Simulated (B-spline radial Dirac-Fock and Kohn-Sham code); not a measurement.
## Photoemission from Pa²⁺ at 1110 eV, detector at θ = 45°, φ = 0°

System: the Pa²⁺ ion in the configuration [Rn] 5f2 6d1. Model: Dirac-Hartree-Slater photoionisation with a Latter tail; cross sections with all multipoles, angular parameters from the dipole term and its interference with E2. Program: a radial B-spline solver. Thresholds are orbital energies of the model. For linearly polarised light dσ/dΩ = σ/(4π) [1 + β P₂(cos θ) + (δ + γ cos²θ) sin θ cos φ], with θ from the polarisation vector and φ the angle between the beam and the projection of the electron momentum on the plane normal to the polarisation. The dipole factor is 1 + βP₂ and the non-dipole term is the rest of the bracket. Open shells are filled statistically over j.

Input file task.json (cfg lists n, l and occupation; rrms is the nuclear radius in fm):

```json
{"items": [{
  "Z": 91,
  "q": 2,
  "cfg": [[1, 0, 2], [2, 0, 2], [2, 1, 6], [3, 0, 2], [3, 1, 6], [3, 2, 10], [4, 0, 2], [4, 1, 6], [4, 2, 10], [4, 3, 14], [5, 0, 2], [5, 1, 6], [5, 2, 10], [5, 3, 2], [6, 0, 2], [6, 1, 6], [6, 2, 1]],
  "A": 231,
  "rrms": 5.6995,
  "do": "xps",
  "hv": [57.4, 60, 79.4, 80, 142.0, 244.0, 268.0, 300, 306.0, 461.0, 525.0, 530.0, 575.0, 600, 1110.0, 1120.0, 1130.0, 1230.0, 1260.0, 1486.9, 1620.0, 1810.0, 1980.0, 2984.4, 3590.0, 4900.0, 6690.0, 8047.8, 9420.0, 12000]
}]}
```

Run with: `python xray2_run.py task.json out`

| subshell | threshold (eV) | σ (kb) | β | γ | δ | dipole factor | non-dipole term | dσ/dΩ (kb/sr) |
| --- | --- | --- | --- | --- | --- | --- | --- | --- |
| 4p3/2 | 1004.0 | 144 | 0.00 | -0.16 | 0.176 | 1.001 | +0.068 | 12.2 |
| 4d3/2 | 757.2 | 200 | 0.12 | 0.10 | 0.156 | 1.031 | +0.145 | 18.7 |
| 4d5/2 | 716.3 | 317 | 0.51 | 0.21 | 0.111 | 1.127 | +0.152 | 32.3 |
| 4f5/2 | 390.7 | 583 | 0.77 | -0.02 | 0.034 | 1.193 | +0.017 | 56.1 |
| 4f7/2 | 380.0 | 749 | 0.80 | -0.02 | 0.036 | 1.201 | +0.018 | 72.7 |
| 5s | 318.7 | 14.8 | 1.60 | 0.63 | 0.002 | 1.400 | +0.225 | 1.92 |
| 5p1/2 | 259.5 | 12.3 | 1.14 | 0.57 | 0.014 | 1.285 | +0.212 | 1.47 |
| 5p3/2 | 207.4 | 44.7 | 1.15 | 0.34 | 0.014 | 1.288 | +0.132 | 5.04 |
| 5d3/2 | 119.4 | 46.2 | 0.87 | 0.16 | 0.007 | 1.218 | +0.062 | 4.70 |
| 5d5/2 | 111.6 | 69.5 | 1.15 | 0.13 | 0.005 | 1.286 | +0.049 | 7.39 |
| 5f5/2 | 20.81 | 5.67 | 0.99 | 0.02 | 0.033 | 1.247 | +0.030 | 0.577 |
| 5f7/2 | 19.94 | 7.15 | 1.01 | 0.02 | 0.035 | 1.252 | +0.032 | 0.730 |
| 6s | 63.36 | 3.44 | 1.65 | 0.59 | 0.001 | 1.412 | +0.208 | 0.443 |
| 6p1/2 | 45.91 | 2.50 | 1.28 | 0.56 | 0.000 | 1.321 | +0.198 | 0.302 |
| 6p3/2 | 37.00 | 7.86 | 1.24 | 0.33 | 0.005 | 1.311 | +0.119 | 0.894 |
| 6d3/2 | 17.30 | 0.430 | 0.95 | 0.14 | 0.001 | 1.237 | +0.050 | 0.0440 |
| 6d5/2 | 16.61 | 0.621 | 1.21 | 0.11 | 0.001 | 1.301 | +0.038 | 0.0662 |

Values without a named source are computed, but for edge energies of neutral atoms, which are taken from tables.
